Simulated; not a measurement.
Values are calculated unless marked as measured or tabulated.
Ac4+, 85 electrons, occupied as [Hg] 6p5.

Level of theory: scalar-relativistic Kohn-Sham, SOGGA, spin-unpolarised, spherical densities, finite nucleus; Fermi nuclear charge, rms radius 5.6697 fm (a radial shooting solver on a logarithmic mesh with Libxc functionals).

Energy parts (eV):
| part | energy |
|---|---|
| total | -698825.86 |
| kinetic | 810265.42 |
| electron-nucleus | -1756319.35 |
| Hartree | 259105.78 |
| exchange-correlation | -11877.70 |

Orbitals (lengths in bohr, moments of r in powers of bohr; <r^-3> diverges for s and p1/2; r(max) is where P^2 peaks; r(90%) holds 90 % of the orbital's charge):
\begin{tabular}{lrrrrrr}
orbital & occ. & eigenvalue (eV) & <r^2> & r(90%) & <r^-3> & r(max) \\ \hline
1s & 2 & -106990.0 & 0.0002874 & 0.0265 & - & 0.008621 \\
2s & 2 & -19782.98 & 0.004313 & 0.0939 & - & 0.05082 \\
2p & 6 & -16631.58 & 0.003792 & 0.0909 & 41290 & 0.04303 \\
3s & 2 & -4959.944 & 0.02763 & 0.228 & - & 0.1436 \\
3p & 6 & -4076.872 & 0.02927 & 0.238 & 9884 & 0.1455 \\
3d & 10 & -3268.369 & 0.02432 & 0.223 & 1131 & 0.1188 \\
4s & 2 & -1258.539 & 0.1288 & 0.483 & - & 0.3205 \\
4p & 6 & -969.5049 & 0.1492 & 0.524 & 2550 & 0.3409 \\
4d & 10 & -664.4344 & 0.1639 & 0.559 & 263.8 & 0.3446 \\
4f & 14 & -336.1427 & 0.1687 & 0.590 & 57.70 & 0.3019 \\
5s & 2 & -297.5227 & 0.5697 & 1.01 & - & 0.6739 \\
5p & 6 & -210.1245 & 0.7254 & 1.15 & 573.1 & 0.7483 \\
5d & 10 & -114.9786 & 1.042 & 1.40 & 46.88 & 0.8562 \\
6s & 2 & -74.1523 & 2.733 & 2.21 & - & 1.451 \\
6p & 5 & -52.4735 & 3.889 & 2.65 & 101.2 & 1.712 \\
\end{tabular}

The highest occupied level is 6p at -52.474 eV. The density falls to 0.001 e/bohr^3 at r = 3.53 bohr. For comparison, the ionisation energy in NIST's Atomic Spectra Database is 55 eV (theoretical). In exact Kohn-Sham theory the highest level is minus the ionisation energy, but local and semilocal functionals leave it too shallow, through self-interaction and a potential that decays too fast; potentials with the right tail come closer.

Beside tabulated values, note that spin-unpolarised runs miss the spin-polarisation part of the exchange energy of open shells, and scalar-relativistic runs lack spin-orbit coupling.

The run behind this took 0.16 s of wall time on one thread (processor not recorded).
